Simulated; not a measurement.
Values are calculated unless marked as measured or tabulated.
Species: Ds. Configuration: [Rn] 5f14 6d9 7s1 (a chosen configuration; the ground configuration is not known). Code: a radial shooting solver on a logarithmic mesh with Libxc functionals. Model: scalar-relativistic Kohn-Sham, PBEsol, spin-polarised, spherical densities, point nucleus; open shells are filled with parallel spins first (spin-orbit coupling, left out, can overturn this in heavy ions).

Local quantities along the radius. ELF = 1/(1 + alpha^2) is the electron localisation function; alpha = (tau - tau_W)/tau_unif compares the Pauli kinetic energy density with that of the uniform gas (summed over spins); s = |grad rho|/(2 (3 pi^2)^(1/3) rho^(4/3)) is the reduced gradient. tau is taken from the large components.

r (bohr)	ELF	alpha	s
0.001168	1.000	0.01999	0.9216
0.001371	0.999	0.02335	0.8694
0.001596	0.999	0.02742	0.8286
0.001873	0.999	0.03299	0.7942
0.00218	0.998	0.04000	0.7694
0.002559	0.998	0.05003	0.7512
0.002979	0.996	0.06326	0.7413
0.003496	0.993	0.08314	0.7385
0.004102	0.987	0.1126	0.7432
0.004776	0.977	0.1546	0.7539
0.005604	0.953	0.2228	0.7701
0.006524	0.905	0.3239	0.7864
0.007656	0.807	0.4886	0.7970
0.008913	0.659	0.7186	0.7879
0.01046	0.486	1.028	0.7395
0.01218	0.370	1.306	0.6437
0.01429	0.332	1.419	0.5038
0.01664	0.378	1.282	0.3779
0.01952	0.500	1.000	0.2993
0.02273	0.633	0.7609	0.2858
0.02667	0.729	0.6098	0.3189
0.0313	0.755	0.5698	0.3788
0.03644	0.707	0.6432	0.4409
0.04276	0.569	0.8697	0.4803
0.04978	0.411	1.198	0.4462
0.05841	0.348	1.369	0.3202
0.068	0.433	1.145	0.2115
0.0798	0.599	0.8185	0.2024
0.0929	0.691	0.6687	0.2719
0.109	0.656	0.7238	0.3710
0.1269	0.490	1.020	0.4214
0.1489	0.340	1.392	0.3285
0.1748	0.414	1.190	0.1789
0.2035	0.607	0.8052	0.1789
0.2388	0.704	0.6487	0.2928
0.278	0.642	0.7469	0.4357
0.3262	0.416	1.185	0.5216
0.3798	0.291	1.561	0.3801
0.4457	0.448	1.109	0.2074
0.5188	0.627	0.7717	0.2419
0.6088	0.634	0.7603	0.3536
0.7088	0.543	0.9173	0.4446
0.8318	0.454	1.096	0.4837
0.9683	0.450	1.106	0.4814
1.136	0.506	0.9890	0.4971
1.333	0.539	0.9256	0.5525
1.552	0.518	0.9638	0.6247
1.822	0.470	1.062	0.7097
2.121	0.425	1.164	0.8114
2.489	0.376	1.288	0.9736
2.897	0.311	1.487	1.221
3.4	0.216	1.903	1.641
3.958	0.120	2.704	2.278
4.645	0.047	4.481	3.366
5.407	0.014	8.269	5.131
6.346	0.003	18.38	8.577
7.387	0.000	46.17	15.05
8.669	0.000	146.0	29.53

On this mesh the ELF has minima near r = 0.014, 0.058, 0.15, 0.38, 0.97 bohr, which separate the shells, and maxima near 0.031 (0.75), 0.093 (0.69), 0.24 (0.70), 0.61 (0.63), 1.3 (0.54).

Run time: the run behind this took 0.54 s of wall time on one thread (processor not recorded).
